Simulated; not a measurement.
A structure relaxed at PBE0-D4/def2-TZVP, charge 0, multiplicity 1:

```json
{"atom": "B1", "x (Å)": "1.386", "y (Å)": "0.275", "z (Å)": "-1.829"}
{"atom": "N2", "x (Å)": "0.577", "y (Å)": "-0.068", "z (Å)": "-0.731"}
{"atom": "Si3", "x (Å)": "-0.979", "y (Å)": "-0.799", "z (Å)": "-1.093"}
{"atom": "C4", "x (Å)": "-2.198", "y (Å)": "0.468", "z (Å)": "-1.704"}
{"atom": "Si5", "x (Å)": "1.075", "y (Å)": "0.250", "z (Å)": "0.928"}
{"atom": "C6", "x (Å)": "1.413", "y (Å)": "-1.355", "z (Å)": "1.817"}
{"atom": "C7", "x (Å)": "-0.261", "y (Å)": "1.220", "z (Å)": "1.803"}
{"atom": "H8", "x (Å)": "0.999", "y (Å)": "0.037", "z (Å)": "-2.944"}
{"atom": "H9", "x (Å)": "2.450", "y (Å)": "0.803", "z (Å)": "-1.664"}
{"atom": "H10", "x (Å)": "-0.795", "y (Å)": "-1.877", "z (Å)": "-2.097"}
{"atom": "H11", "x (Å)": "-1.485", "y (Å)": "-1.414", "z (Å)": "0.168"}
{"atom": "H12", "x (Å)": "-1.832", "y (Å)": "0.940", "z (Å)": "-2.619"}
{"atom": "H13", "x (Å)": "-3.164", "y (Å)": "0.004", "z (Å)": "-1.923"}
{"atom": "H14", "x (Å)": "-2.356", "y (Å)": "1.249", "z (Å)": "-0.956"}
{"atom": "H15", "x (Å)": "2.318", "y (Å)": "1.060", "z (Å)": "0.851"}
{"atom": "H16", "x (Å)": "0.517", "y (Å)": "-1.979", "z (Å)": "1.865"}
{"atom": "H17", "x (Å)": "2.196", "y (Å)": "-1.922", "z (Å)": "1.309"}
{"atom": "H18", "x (Å)": "1.745", "y (Å)": "-1.164", "z (Å)": "2.842"}
{"atom": "H19", "x (Å)": "-0.459", "y (Å)": "2.164", "z (Å)": "1.291"}
{"atom": "H20", "x (Å)": "0.046", "y (Å)": "1.451", "z (Å)": "2.827"}
{"atom": "H21", "x (Å)": "-1.196", "y (Å)": "0.656", "z (Å)": "1.858"}
```

Problem. Give its formula and SMILES.

Solution. C3H14BNSi2, `BN([SiH2]C)[SiH](C)C`.

Problem. Point group (tolerance 0.08 Å, 0.16 Å for H)?

Solution. C1.

Problem. Summarise the bond lengths by kind.

Solution. 1 × B–N 1.406 Å; 2 × B–H 1.199 to 1.204 Å; 2 × N–Si 1.757 to 1.761 Å; 3 × C–Si 1.862 to 1.868 Å; 3 × H–Si 1.485 to 1.491 Å; 9 × C–H 1.093 Å.

Computed with an electronic-structure code.

Wall-clock time of a run on this molecule (21 atoms): PBE0-D4/def2-TZVP relaxation, 52 s. It ran on one NVIDIA H100 GPU, with 4 threads of AMD EPYC 7R13. The host and GPU were shared, and the program was a development build.
